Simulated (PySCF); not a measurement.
**Core levels of SMILES C[AsH2], CH5As**

Bonds (- single, = double, # triple, : aromatic): C1-As2 1.973 Å. C1 carries H3, H4, H5; As2 carries H6, H7.

Calculated values (PySCF 2.14.0): core levels, PBE0/pcJ-1 (dyall-v2z on As), no solvent, finite nuclei, structure from PBE0-D3(BJ)/def2-SVP.

Spinor energies are not binding energies: they lack relaxation and carry the functional's self-interaction error, while the splittings of deep shells compare well with spectra.

Q: List the spinor energies −ε of As2 between 25 eV and 9 keV with their spin–orbit splittings (2c X2C, spin–orbit coupling included (SNSO)).

A: 
| shell | −ε (eV) | splitting (eV) |
| --- | --- | --- |
| 2s | 1506.0 |  |
| 2p1/2 | 1343.8 | 36.44 |
| 2p3/2 | 1307.4 |  |
| 3s | 198.09 |  |
| 3p1/2 | 143.19 | 5.10 |
| 3p3/2 | 138.09 |  |
| 3d3/2 | 44.18 | 0.73 |
| 3d5/2 | 43.45 |  |

Q: What binding energies does ΔSCF with one localised hole give?

A: 
| atom | line | binding energy (eV) | −ε less binding energy (eV) | partner line (eV) |
| --- | --- | --- | --- | --- |
| As2 | 3d5/2 | 48.46 | -5.01 | 3d3/2 49.19 |

−ε falls short of the binding energy where the functional's self-interaction lifts the orbital by more than relaxation lowers the ion. The partner line adds the orbital splitting. Absolute values are off by a few eV, shifts between compounds are better.

The PySCF run behind this (7 atoms in its input) needed 19 s of wall time on one thread of Arm Neoverse V2, with a peak memory of 0.82 GiB. The host was shared with other jobs.
